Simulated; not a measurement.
Ca IV, configuration [Ne] 3s2 3p4.75 4f0.25 (fractional occupations, a model configuration). Method: Dirac Kohn-Sham, PBEsol, spin-unpolarised, spherical densities, point nucleus; open shells fill j = l - 1/2 first; computed with a radial shooting solver on a logarithmic mesh with Libxc functionals.

Normalised radial functions P(r) = r R(r) (large component), r in bohr:

```
   r/bohr * 3p3/2 (the largest magnitude, 0.975, reaches the edge; | marks zero)
 0.007604                             *
 0.009981                             *
  0.01321                             *
  0.01747                             |*
  0.02312                             |*
  0.03035                             | *
  0.04015                             |  *
  0.05312                             |   *
  0.06973                             |     *
  0.09226                             |        *
   0.1221                             |          *
   0.1602                             |            *
    0.212                             |             *
   0.2805                             |          *
   0.3712                             |   *
   0.4872                       *     |
   0.6446           *                 |
   0.8529   *                         |
    1.119  *                          |
    1.481        *                    |
     1.96                 *           |
    2.572                        *    |
    3.404                            *|
    4.504                             *
    5.959                             *
    7.822                             *
    10.35                             *
    13.69                             *
```

3p3/2: eigenvalue -62.188 eV, 1 radial node at r = 0.419 bohr, <r> = 1.20 bohr, 90 % of the charge inside 1.82 bohr.

The run behind this took 0.14 s on one thread of Intel Xeon Platinum 8259CL. The host was shared with other jobs.
